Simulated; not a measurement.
Values are calculated unless marked as measured or tabulated.
Ts I, 117 electrons, occupied as [Rn] 5f14 6d10 7s2 7p5 (a chosen configuration; the ground configuration is not known). Level of theory: scalar-relativistic Kohn-Sham, PBE, spin-polarised, spherical densities, finite nucleus; open shells are filled with parallel spins first (spin-orbit coupling, left out, can overturn this in heavy ions); Fermi nuclear charge, rms radius 6.13 fm (estimated from 0.836 A^(1/3) + 0.57 fm) (a radial shooting solver on a logarithmic mesh with Libxc functionals).

Local quantities along the radius. ELF = 1/(1 + alpha^2) is the electron localisation function; alpha = (tau - tau_W)/tau_unif compares the Pauli kinetic energy density with that of the uniform gas (summed over spins); r v_xc is r times the local exchange-correlation potential of spin up (hartree bohr); s = |grad rho|/(2 (3 pi^2)^(1/3) rho^(4/3)) is the reduced gradient. tau is taken from the large components.

r (bohr)    ELF    alpha   r v_xc       s
0.001307  0.999  0.02311  -0.2629  0.8858
0.001533  0.999  0.02801  -0.2825  0.8478
0.0018    0.999  0.03454  -0.3034  0.8177
0.002095  0.998  0.04290  -0.3244  0.7964
0.002458  0.997  0.05507  -0.3473  0.7814
0.002885  0.995  0.07244  -0.3706  0.7741
0.003386  0.991  0.09794  -0.3937  0.7742
0.003973  0.982   0.1364  -0.4158  0.7814
0.004662  0.963   0.1958  -0.4362  0.7941
0.005428  0.926   0.2833  -0.4533  0.8084
0.00637   0.846   0.4264  -0.4687  0.8198
0.007475  0.708   0.6428  -0.4814  0.8154
0.008772  0.533   0.9359  -0.4919  0.7773
0.01029   0.393    1.244  -0.5017  0.6886
0.01208   0.333    1.415  -0.5171  0.5534
0.01418   0.361    1.330  -0.5533  0.4124
0.0165    0.461    1.081  -0.6138  0.3206
0.01937   0.602   0.8127  -0.6922  0.2880
0.02273   0.712   0.6353  -0.7679  0.3089
0.02667   0.758   0.5645  -0.8288  0.3616
0.0313    0.733   0.6035  -0.8675  0.4265
0.03673   0.622   0.7803  -0.8812  0.4775
0.04276   0.459    1.086  -0.8780  0.4709
0.05018   0.351    1.359  -0.8839  0.3682
0.05888   0.394    1.240  -0.9543  0.2344
0.0691    0.551   0.9021   -1.086  0.1915
0.08109   0.676   0.6929   -1.199  0.2456
0.09516   0.676   0.6920   -1.248  0.3407
0.1108    0.544   0.9164   -1.230  0.4087
0.13      0.368    1.311   -1.186  0.3592
0.1526    0.381    1.274   -1.247  0.2050
0.179     0.570   0.8686   -1.418  0.1683
0.2101    0.693   0.6658   -1.531  0.2658
0.2465    0.651   0.7324   -1.508  0.4121
0.287     0.448    1.111   -1.380  0.5050
0.3368    0.295    1.544   -1.264  0.3758
0.3953    0.442    1.123   -1.390  0.1969
0.4638    0.630   0.7668   -1.532  0.2361
0.5443    0.628   0.7694   -1.554  0.3546
0.6388    0.519   0.9631   -1.477  0.4467
0.7496    0.436    1.137   -1.390  0.4589
0.8727    0.465    1.073   -1.360  0.4319
1.024     0.542   0.9184   -1.349  0.4499
1.202     0.559   0.8878   -1.306  0.5209
1.41      0.511   0.9779   -1.231  0.6036
1.655     0.459    1.086   -1.153  0.6664
1.942     0.453    1.100   -1.096  0.7062
2.261     0.495    1.010   -1.058  0.7511
2.653     0.557   0.8920   -1.013  0.8487
3.114     0.588   0.8379  -0.9422   1.039
3.654     0.551   0.9022  -0.8287   1.369
4.288     0.431    1.148  -0.6833   1.913
5.032     0.252    1.724  -0.5642   2.813
5.858     0.103    2.948  -0.4885   4.308
6.874     0.026    6.133  -0.3906   7.313
8.067     0.004    15.45  -0.2643   13.60
9.467     0.000    48.09  -0.1523   27.89

On this mesh the ELF has minima near r = 0.012, 0.050, 0.13, 0.34, 0.75, 1.9 bohr, which separate the shells, and maxima near 0.027 (0.76), 0.095 (0.68), 0.21 (0.69), 0.46 (0.63), 1.2 (0.56), 3.1 (0.59).

Time and hardware: the run behind this took 0.36 s (wall time) on one thread (processor not recorded).
